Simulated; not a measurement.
**Nudged elastic band run: C2H5BO**

Input:

```yaml
crystal:
  periodic: [false, false, false]
  atoms:
    - { symbol: B, position_ang: [-0.925725, 1.25343, -0.510525] }
    - { symbol: C, position_ang: [-0.31002, 0.584316, 0.54518] }
    - { symbol: C, position_ang: [0.656098, -0.545619, 0.333489] }
    - { symbol: O, position_ang: [0.643395, -1.015412, -0.993332] }
    - { symbol: H, position_ang: [-1.463617, 1.831144, -1.39998] }
    - { symbol: H, position_ang: [-0.532196, 0.885767, 1.57802] }
    - { symbol: H, position_ang: [1.689551, -0.209543, 0.527772] }
    - { symbol: H, position_ang: [0.461371, -1.362943, 1.058297] }
    - { symbol: H, position_ang: [-0.218866, -1.42114, -1.138922] }
basis:
  gaussian: { orbitals: def2-SVP }
hamiltonian:
  xc: pbe0
neb:
  order_check: false
  images: 7
  f_tol: 0.05
  max_iterations: 58
  final_atoms:
    - { symbol: B, position_ang: [-1.09968135, 0.58545588, -0.49802922] }
    - { symbol: C, position_ang: [0.04027182, 0.59068923, 0.49463104] }
    - { symbol: C, position_ang: [0.97109984, -0.40811871, 0.52432389] }
    - { symbol: O, position_ang: [1.00366811, -1.46223114, -0.26737566] }
    - { symbol: H, position_ang: [-1.93535691, 1.45604412, -0.54530426] }
    - { symbol: H, position_ang: [0.18012025, 1.3843576, 1.23359228] }
    - { symbol: H, position_ang: [1.80656934, -0.42391512, 1.23596318] }
    - { symbol: H, position_ang: [-1.21040606, -0.32725244, -1.30436914] }
    - { symbol: H, position_ang: [0.24370596, -1.39502943, -0.8734331] }
  initial_path:
    images:
      - { positions_ang: [[-0.925725, 1.25343, -0.510525], [-0.31002, 0.584316, 0.54518], [0.656098, -0.545619, 0.333489], [0.643395, -1.015412, -0.993332], [-1.463617, 1.831144, -1.39998], [-0.532196, 0.885767, 1.57802], [1.689551, -0.209543, 0.527772], [0.461371, -1.362943, 1.058297], [-0.218866, -1.42114, -1.138922]] }
      - { positions_ang: [[-0.94216326, 1.21946994, -0.4831827], [-0.27311188, 0.57392129, 0.54551372], [0.69900661, -0.55676457, 0.35586196], [0.70455514, -1.05309171, -0.96051171], [-1.51963681, 1.77288508, -1.34371536], [-0.4452209, 0.89620633, 1.57408476], [1.72789362, -0.21483821, 0.55204501], [0.21343304, -1.21437777, 0.8935524], [-0.16476456, -1.42341038, -1.13364907]] }
      - { positions_ang: [[-0.95860153, 1.18550987, -0.4558404], [-0.23620377, 0.56352658, 0.54584744], [0.74191523, -0.56791014, 0.37823491], [0.76571529, -1.09077142, -0.92769143], [-1.57565662, 1.71462616, -1.28745073], [-0.35824581, 0.90664566, 1.57014953], [1.76623624, -0.22013342, 0.57631801], [-0.03450492, -1.06581253, 0.7288078], [-0.11066312, -1.42568077, -1.12837613]] }
      - { positions_ang: [[-0.97503979, 1.15154981, -0.42849811], [-0.19929565, 0.55313187, 0.54618116], [0.78482384, -0.5790557, 0.40060787], [0.82687543, -1.12845112, -0.89487114], [-1.63167642, 1.65636724, -1.23118609], [-0.27127071, 0.91708499, 1.56621429], [1.80457886, -0.22542863, 0.60059102], [-0.28244288, -0.9172473, 0.5640632], [-0.05656167, -1.42795115, -1.1231032]] }
      - { positions_ang: [[-0.99147806, 1.11758975, -0.40115581], [-0.16238753, 0.54273716, 0.54651488], [0.82773246, -0.59020127, 0.42298082], [0.88803558, -1.16613083, -0.86205086], [-1.68769623, 1.59810832, -1.17492146], [-0.18429562, 0.92752431, 1.56227906], [1.84292148, -0.23072383, 0.62486403], [-0.53038084, -0.76868207, 0.39931859], [-0.00246023, -1.43022153, -1.11783027]] }
      - { positions_ang: [[-1.01852888, 0.98455628, -0.42537416], [-0.1117227, 0.55472517, 0.53354392], [0.8635743, -0.54468063, 0.44831659], [0.91694371, -1.24015591, -0.71338206], [-1.7496114, 1.56259227, -1.01751716], [-0.09319165, 1.04173264, 1.48010736], [1.83383344, -0.27902165, 0.77763882], [-0.70038715, -0.65832466, -0.02660334], [0.05908132, -1.42142351, -1.05673097]] }
      - { positions_ang: [[-1.0455797, 0.85152281, -0.44959251], [-0.06105786, 0.56671319, 0.52057296], [0.89941615, -0.49915999, 0.47365236], [0.94585184, -1.31418099, -0.56471326], [-1.81152657, 1.52707622, -0.86011286], [-0.00208768, 1.15594096, 1.39793567], [1.82474541, -0.32731947, 0.93041361], [-0.87039345, -0.54796725, -0.45252528], [0.12062286, -1.41262548, -0.99563168]] }
      - { positions_ang: [[-1.07263053, 0.71848935, -0.47381087], [-0.01039302, 0.57870121, 0.507602], [0.935258, -0.45363935, 0.49898812], [0.97475997, -1.38820607, -0.41604446], [-1.87344174, 1.49156017, -0.70270856], [0.08901629, 1.27014928, 1.31576397], [1.81565738, -0.3756173, 1.08318839], [-1.04039976, -0.43760984, -0.87844721], [0.18216441, -1.40382745, -0.93453239]] }
      - { positions_ang: [[-1.09968135, 0.58545588, -0.49802922], [0.04027182, 0.59068923, 0.49463104], [0.97109984, -0.40811871, 0.52432389], [1.00366811, -1.46223114, -0.26737566], [-1.93535691, 1.45604412, -0.54530426], [0.18012025, 1.3843576, 1.23359228], [1.80656934, -0.42391512, 1.23596318], [-1.21040606, -0.32725244, -1.30436914], [0.24370596, -1.39502943, -0.8734331]] }
```

Launched with:

```bash
$ dft run input.yaml --threads 1 --pin off --max-ram 2048MiB --backend cpu --events-out ev --progress --plain --runs-dir out
```

Output, in part (warnings, iteration lines):

```
NEB end point (image 0): max|allowed force component| = 1.026e-2 eV/Å (the criterion of neb.relax_end_points is 1.000e-2)
NEB end point (image 8): max|allowed force component| = 2.312e-3 eV/Å (the criterion of neb.relax_end_points is 1.000e-2)
NEB iter   1: max|band force component| = 4.806e0 eV/Å  barrier→ = 4.7947 eV  barrier← = 6.2779 eV  Δτ_max = 0.1983 Å  (234 SCF iters)
NEB iter   2: max|band force component| = 2.532e0 eV/Å  barrier→ = 4.2289 eV  barrier← = 5.7121 eV  Δτ_max = 0.2000 Å  (218 SCF iters)
NEB iter   3: max|band force component| = 4.082e0 eV/Å  barrier→ = 4.1948 eV  barrier← = 5.6780 eV  Δτ_max = 0.1000 Å  (222 SCF iters)
NEB iter   4: max|band force component| = 1.460e0 eV/Å  barrier→ = 3.9364 eV  barrier← = 5.4196 eV  Δτ_max = 0.1586 Å  (209 SCF iters)
NEB iter   5: max|band force component| = 8.638e-1 eV/Å  barrier→ = 3.6499 eV  barrier← = 5.1331 eV  Δτ_max = 0.1795 Å  (207 SCF iters)
NEB iter   6: max|band force component| = 1.852e0 eV/Å  barrier→ = 3.4317 eV  barrier← = 4.9149 eV  Δτ_max = 0.0902 Å  (219 SCF iters)
NEB iter   7: max|band force component| = 1.006e0 eV/Å  barrier→ = 3.2835 eV  barrier← = 4.7667 eV  Δτ_max = 0.0906 Å  (206 SCF iters)
NEB iter   8: max|band force component| = 8.366e-1 eV/Å  barrier→ = 3.1997 eV  barrier← = 4.6829 eV  Δτ_max = 0.0919 Å  (204 SCF iters)
NEB iter   9: max|band force component| = 6.653e-1 eV/Å  barrier→ = 3.0486 eV  barrier← = 4.5318 eV  Δτ_max = 0.0916 Å  (209 SCF iters)
NEB iter  10: max|band force component| = 6.538e-1 eV/Å  barrier→ = 2.9248 eV  barrier← = 4.4080 eV  Δτ_max = 0.0913 Å  (203 SCF iters)
NEB iter  11: max|band force component| = 8.099e-1 eV/Å  barrier→ = 2.7860 eV  barrier← = 4.2692 eV  Δτ_max = 0.0455 Å  (189 SCF iters)
NEB iter  12: max|band force component| = 6.835e-1 eV/Å  barrier→ = 2.8275 eV  barrier← = 4.3107 eV  Δτ_max = 0.0455 Å  (189 SCF iters)
NEB iter  13: max|band force component| = 2.698e0 eV/Å  barrier→ = 2.9264 eV  barrier← = 4.4096 eV  CI = image 4  Δτ_max = 0.0457 Å  (187 SCF iters)
NEB iter  14: max|band force component| = 2.544e0 eV/Å  barrier→ = 2.9294 eV  barrier← = 4.4126 eV  CI = image 4  Δτ_max = 0.0907 Å  (186 SCF iters)
NEB iter  15: max|band force component| = 2.156e0 eV/Å  barrier→ = 3.1120 eV  barrier← = 4.5952 eV  CI = image 4  Δτ_max = 0.1806 Å  (203 SCF iters)
NEB iter  16: max|band force component| = 1.735e0 eV/Å  barrier→ = 3.1043 eV  barrier← = 4.5875 eV  CI = image 4  Δτ_max = 0.1766 Å  (204 SCF iters)
NEB iter  17: max|band force component| = 2.226e0 eV/Å  barrier→ = 2.8456 eV  barrier← = 4.3288 eV  CI = image 4  Δτ_max = 0.0911 Å  (214 SCF iters)
NEB iter  18: max|band force component| = 2.559e0 eV/Å  barrier→ = 2.8879 eV  barrier← = 4.3711 eV  CI = image 4  Δτ_max = 0.1779 Å  (201 SCF iters)
NEB iter  19: max|band force component| = 3.469e0 eV/Å  barrier→ = 2.8835 eV  barrier← = 4.3667 eV  CI = image 4  Δτ_max = 0.1943 Å  (225 SCF iters)
NEB iter  20: max|band force component| = 3.493e0 eV/Å  barrier→ = 2.8594 eV  barrier← = 4.3427 eV  CI = image 3  Δτ_max = 0.2000 Å  (220 SCF iters)
NEB iter  21: max|band force component| = 3.868e0 eV/Å  barrier→ = 3.2547 eV  barrier← = 4.7379 eV  CI = image 3  Δτ_max = 0.0996 Å  (224 SCF iters)
NEB iter  22: max|band force component| = 3.652e0 eV/Å  barrier→ = 3.2233 eV  barrier← = 4.7066 eV  CI = image 3  Δτ_max = 0.1994 Å  (201 SCF iters)
NEB iter  23: max|band force component| = 3.666e0 eV/Å  barrier→ = 2.8926 eV  barrier← = 4.3759 eV  CI = image 3  Δτ_max = 0.2000 Å  (221 SCF iters)
NEB iter  24: max|band force component| = 3.674e0 eV/Å  barrier→ = 2.7613 eV  barrier← = 4.2445 eV  CI = image 3  Δτ_max = 0.2000 Å  (215 SCF iters)
NEB iter  25: max|band force component| = 3.399e0 eV/Å  barrier→ = 3.1997 eV  barrier← = 4.6829 eV  CI = image 3  Δτ_max = 0.2000 Å  (216 SCF iters)
NEB iter  26: max|band force component| = 3.301e0 eV/Å  barrier→ = 3.1183 eV  barrier← = 4.6015 eV  CI = image 3  Δτ_max = 0.2000 Å  (209 SCF iters)
NEB iter  27: max|band force component| = 1.985e0 eV/Å  barrier→ = 3.0845 eV  barrier← = 4.5678 eV  CI = image 3  Δτ_max = 0.1975 Å  (200 SCF iters)
NEB iter  28: max|band force component| = 1.071e0 eV/Å  barrier→ = 3.0730 eV  barrier← = 4.5562 eV  CI = image 3  Δτ_max = 0.1986 Å  (198 SCF iters)
NEB iter  29: max|band force component| = 7.608e-1 eV/Å  barrier→ = 3.0566 eV  barrier← = 4.5398 eV  CI = image 3  Δτ_max = 0.1410 Å  (200 SCF iters)
NEB iter  30: max|band force component| = 6.340e-1 eV/Å  barrier→ = 3.0328 eV  barrier← = 4.5160 eV  CI = image 3  Δτ_max = 0.0790 Å  (192 SCF iters)
NEB iter  31: max|band force component| = 5.466e-1 eV/Å  barrier→ = 2.9878 eV  barrier← = 4.4710 eV  CI = image 3  Δτ_max = 0.1169 Å  (191 SCF iters)
NEB iter  32: max|band force component| = 5.716e-1 eV/Å  barrier→ = 2.9056 eV  barrier← = 4.3888 eV  CI = image 3  Δτ_max = 0.1779 Å  (197 SCF iters)
NEB iter  33: max|band force component| = 7.820e-1 eV/Å  barrier→ = 2.7291 eV  barrier← = 4.2123 eV  CI = image 3  Δτ_max = 0.0915 Å  (202 SCF iters)
NEB iter  34: max|band force component| = 9.563e-1 eV/Å  barrier→ = 2.5762 eV  barrier← = 4.0594 eV  CI = image 3  Δτ_max = 0.0911 Å  (201 SCF iters)
NEB iter  35: max|band force component| = 1.096e0 eV/Å  barrier→ = 2.3919 eV  barrier← = 3.8751 eV  CI = image 3  Δτ_max = 0.1831 Å  (201 SCF iters)
NEB iter  36: max|band force component| = 1.421e0 eV/Å  barrier→ = 1.9277 eV  barrier← = 3.4109 eV  CI = image 3  Δτ_max = 0.1792 Å  (204 SCF iters)
NEB iter  37: max|band force component| = 1.519e0 eV/Å  barrier→ = 1.3914 eV  barrier← = 2.8746 eV  CI = image 3  Δτ_max = 0.1793 Å  (202 SCF iters)
NEB iter  38: max|band force component| = 2.944e0 eV/Å  barrier→ = 1.2145 eV  barrier← = 2.6977 eV  CI = image 3  Δτ_max = 0.0898 Å  (202 SCF iters)
NEB iter  39: max|band force component| = 3.557e0 eV/Å  barrier→ = 1.2676 eV  barrier← = 2.7508 eV  CI = image 3  Δτ_max = 0.0896 Å  (198 SCF iters)
NEB iter  40: max|band force component| = 3.770e0 eV/Å  barrier→ = 1.1716 eV  barrier← = 2.6548 eV  CI = image 3  Δτ_max = 0.1790 Å  (194 SCF iters)
NEB iter  41: max|band force component| = 3.422e0 eV/Å  barrier→ = 0.8249 eV  barrier← = 2.3081 eV  CI = image 3  Δτ_max = 0.2000 Å  (198 SCF iters)
NEB iter  42: max|band force component| = 2.677e0 eV/Å  barrier→ = 0.8816 eV  barrier← = 2.3648 eV  CI = image 3  Δτ_max = 0.2000 Å  (196 SCF iters)
NEB iter  43: max|band force component| = 1.652e0 eV/Å  barrier→ = 1.1142 eV  barrier← = 2.5974 eV  CI = image 3  Δτ_max = 0.1973 Å  (190 SCF iters)
NEB iter  44: max|band force component| = 3.883e0 eV/Å  barrier→ = 1.1503 eV  barrier← = 2.6335 eV  CI = image 3  Δτ_max = 0.0998 Å  (196 SCF iters)
NEB iter  45: max|band force component| = 4.245e0 eV/Å  barrier→ = 0.9065 eV  barrier← = 2.3897 eV  CI = image 3  Δτ_max = 0.2000 Å  (186 SCF iters)
NEB iter  46: max|band force component| = 1.894e0 eV/Å  barrier→ = 0.3495 eV  barrier← = 1.8327 eV  CI = image 3  Δτ_max = 0.1956 Å  (197 SCF iters)
NEB iter  47: max|band force component| = 1.542e0 eV/Å  barrier→ = 0.2489 eV  barrier← = 1.7321 eV  CI = image 3  Δτ_max = 0.1995 Å  (198 SCF iters)
NEB iter  48: max|band force component| = 2.465e0 eV/Å  barrier→ = 0.9016 eV  barrier← = 2.3848 eV  CI = image 3  Δτ_max = 0.1013 Å  (194 SCF iters)
NEB iter  49: max|band force component| = 3.031e0 eV/Å  barrier→ = 1.1027 eV  barrier← = 2.5859 eV  CI = image 3  Δτ_max = 0.2000 Å  (196 SCF iters)
NEB iter  50: max|band force component| = 4.158e0 eV/Å  barrier→ = 1.7916 eV  barrier← = 3.2748 eV  CI = image 3  Δτ_max = 0.2000 Å  (201 SCF iters)
NEB iter  51: max|band force component| = 4.087e0 eV/Å  barrier→ = 2.5287 eV  barrier← = 4.0119 eV  CI = image 3  Δτ_max = 0.2000 Å  (205 SCF iters)
NEB iter  52: max|band force component| = 2.327e0 eV/Å  barrier→ = 3.6258 eV  barrier← = 5.1090 eV  CI = image 3  Δτ_max = 0.1959 Å  (210 SCF iters)
NEB iter  53: max|band force component| = 1.483e0 eV/Å  barrier→ = 3.2893 eV  barrier← = 4.7725 eV  CI = image 3  Δτ_max = 0.2000 Å  (206 SCF iters)
NEB iter  54: max|band force component| = 1.563e0 eV/Å  barrier→ = 2.9648 eV  barrier← = 4.4480 eV  CI = image 3  Δτ_max = 0.2000 Å  (202 SCF iters)
NEB iter  55: max|band force component| = 1.639e0 eV/Å  barrier→ = 2.5386 eV  barrier← = 4.0218 eV  CI = image 3  Δτ_max = 0.1004 Å  (194 SCF iters)
NEB iter  56: max|band force component| = 1.176e0 eV/Å  barrier→ = 2.3451 eV  barrier← = 3.8283 eV  CI = image 3  Δτ_max = 0.2000 Å  (201 SCF iters)
NEB iter  57: max|band force component| = 1.570e0 eV/Å  barrier→ = 1.9073 eV  barrier← = 3.3905 eV  CI = image 3  Δτ_max = 0.2000 Å  (199 SCF iters)
NEB iter  58: max|band force component| = 1.947e0 eV/Å  barrier→ = 1.3835 eV  barrier← = 2.8667 eV  CI = image 3  Δτ_max = 0.2000 Å  (196 SCF iters)
Error: NEB band did not converge after 58 iterations: max|band force component| = 1.95e0 eV/Å (threshold 5.0e-2); raise `neb.max_iterations` in a new run, which can start from the last band evaluated (`neb.initial_path`, with `crystal.atoms` and `neb.final_atoms` set to its first and last images), …
```

The run ended unconverged. The band didn't meet its force threshold, so its energies are provisional: the largest band force was still 1.95 eV/Å, and over the last iterations the top moved between 1.38 and 2.35 eV. Neighbouring images lie up to 3.2 Å apart, so the band is torn or far too coarse. Inner images lie below an end point, which means an intermediate or an end that isn't the lowest structure nearby. The orbitals stay closed-shell, which can raise the energy where a bond breaks towards radicals; this wasn't checked here.

Final band (atoms are numbered from 1 in the order of the input):

| image | path coordinate (Å) | energy (eV) | C3–H8 (Å) | B1–H8 (Å) |
| --- | --- | --- | --- | --- |
| 0 | 0.00 | 0.00 | 1.11 | 3.35 |
| 1 | 0.97 | -0.12 | 1.11 | 3.01 |
| 2 | 1.93 | 0.03 | 1.10 | 2.86 |
| 3 | 2.90 | 1.38 | 1.16 | 2.56 |
| 4 | 6.12 | -1.33 | 2.14 | 2.07 |
| 5 | 9.34 | -1.02 | 2.04 | 2.26 |
| 6 | 12.50 | 0.21 | 3.12 | 1.20 |
| 7 | 15.55 | -1.18 | 3.58 | 1.21 |
| 8 | 18.60 | -1.48 | 2.85 | 1.22 |

Run time: 13 min on 1 thread of AMD EPYC 7R43 64-Core Processor (Zen 3) (shared host), peak memory 0.17 GiB.
